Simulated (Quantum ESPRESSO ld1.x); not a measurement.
Species: the nobelium ion No+. Configuration: [Rn] 5f13 7s1 7p1 (not the ground configuration). Calculated with ld1.x of Quantum ESPRESSO 7.5: scalar-relativistic Kohn-Sham, LDA (Slater exchange, Perdew-Zunger correlation), spin-polarised, spherical densities, point nucleus; open shells are filled with parallel spins first.

Normalised radial functions P(r) = r R(r), r in bohr:

r	6p up	7s down
0.001545	0.0067	0.0424
0.001813	0.0085	0.0454
0.002144	0.0111	0.0483
0.002516	0.0141	0.0508
0.002977	0.0182	0.0528
0.003493	0.0230	0.0540
0.004099	0.0291	0.0542
0.004849	0.0371	0.0529
0.00569	0.0464	0.0500
0.006731	0.0583	0.0447
0.007899	0.0718	0.0371
0.00927	0.0874	0.0268
0.01097	0.1060	0.0130
0.01287	0.1252	-0.0028
0.01522	0.1456	-0.0215
0.01786	0.1635	-0.0402
0.02096	0.1773	-0.0577
0.0248	0.1834	-0.0721
0.0291	0.1768	-0.0788
0.03442	0.1521	-0.0748
0.0404	0.1080	-0.0580
0.04779	0.0393	-0.0262
0.05608	-0.0430	0.0147
0.06581	-0.1310	0.0588
0.07785	-0.2099	0.0963
0.09136	-0.2483	0.1102
0.1081	-0.2259	0.0901
0.1268	-0.1338	0.0359
0.1488	0.0159	-0.0405
0.1761	0.1930	-0.1164
0.2066	0.3178	-0.1507
0.2444	0.3357	-0.1200
0.2868	0.2129	-0.0276
0.3393	-0.0352	0.0997
0.3981	-0.2993	0.1928
0.4672	-0.4771	0.2053
0.5527	-0.4724	0.1109
0.6486	-0.2621	-0.0521
0.7672	0.1089	-0.2268
0.9003	0.4908	-0.3231
1.057	0.7907	-0.3063
1.25	0.9467	-0.1647
1.467	0.9351	0.0519
1.735	0.7955	0.3037
2.036	0.6010	0.5074
2.389	0.4025	0.6327
2.826	0.2310	0.6610
3.317	0.1184	0.5996
3.924	0.0497	0.4744
4.604	0.0181	0.3348
5.447	0.0050	0.2017
6.392	0.0011	0.1070
7.501	0.0002	0.0479
8.873	0.0000	0.0167
10.41	0.0000	0.0048
12.32	0.0000	0.0010
14.45	0.0000	0.0002

6p up: eigenvalue -39.507 eV, 4 radial nodes at r = 0.0517, 0.147, 0.332, 0.733 bohr, <r> = 1.52 bohr, 90 % of the charge inside 2.20 bohr. 7s down (empty): eigenvalue -11.892 eV, 6 radial nodes at r = 0.0125, 0.0531, 0.137, 0.298, 0.619, 1.42 bohr, <r> = 3.12 bohr, 90 % of the charge inside 4.52 bohr.

Time and hardware: the run behind this took 2.9 s (wall time) on one thread (processor not recorded).
